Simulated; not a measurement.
Exchange energies: the exact (Fock) value of the Kohn-Sham orbitals and density-functional approximations, in hartree. Species: Sb [Kr] 4d10 5s2 5p3; Pt75+ [He] 2s1; B2+ [He] 2s1. Calculated with a radial shooting solver on a logarithmic mesh with Libxc functionals: non-relativistic Kohn-Sham, PBE, spin-polarised, spherical densities, point nucleus. Every spin shell is full or empty, so the densities are truly spherical. Functionals are evaluated on that one density, not self-consistently.

functional        Sb     Pt75+       B2+
exact       -163.751  -55.9383  -3.21950
LDA          -155.85   -48.578   -2.7897
PBE          -163.04   -55.156   -3.1793
PW86         -163.41   -56.099   -3.2354
OPTX         -165.78   -55.796   -3.2162
AM05         -156.38   -50.171   -2.8846
B86b         -163.73   -55.656   -3.2084
EV93         -163.23   -58.206   -3.3640
TPSS         -163.26   -56.128   -3.2319
r2SCAN       -163.57   -55.757   -3.2163
MS2          -162.77   -56.113   -3.2346
Tao-Mo       -162.41   -56.175   -3.2362
TASK         -160.10   -54.816   -3.1751
MVS          -163.86   -55.679   -3.2140

Cost: 3 timed runs behind this took 0.08 to 0.25 s of wall time each, on one thread (processor not recorded).
